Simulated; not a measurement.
A run for the program: U-CCSD(T)/cc-pVDZ on CH7BO (SMILES BC.O), a point of a bond scan (R = 1.083 Å).

Input:
```yaml
crystal:
  periodic: [false, false, false]
  atoms:
    - {symbol: B, position_ang: [0.67230456, -0.24457985, -0.23167680]}
    - {symbol: H, position_ang: [1.25337876, -0.90587542, 0.39836320]}
    - {symbol: H, position_ang: [1.32603407, 0.52453290, -0.89494853]}
    - {symbol: C, position_ang: [-0.64248602, -0.83071409, -0.90081973]}
    - {symbol: H, position_ang: [-1.27088099, -0.07313833, -1.38419895]}
    - {symbol: H, position_ang: [-1.26912320, -1.39563636, -0.20494978]}
    - {symbol: H, position_ang: [-0.34904936, -1.52575781, -1.69518252]}
    - {symbol: O, position_ang: [0.04800893, 0.85380800, 1.02715023]}
    - {symbol: H, position_ang: [-0.45284351, 1.56013533, 0.59703885]}
    - {symbol: H, position_ang: [0.80724234, 1.26593675, 1.45997373]}
basis:
  gaussian:
    orbitals: cc-pVDZ
correlation: {method: ccsd_t, electrons: outside_noble_gas}
scf: {omitted_lower_state_checks: [cluster_reference]}
magnetization: {spin_polarized: true, initial_magnetization: 0}
```

Q: What total energy does the run end on?

A: -141.9798 hartree (reference determinant -141.4734, T1 diagnostic 0.009).

Q: How many basis functions does it have, and what does it roughly cost on one machine?

A: 77 functions; about 11 core-seconds (a rough figure).
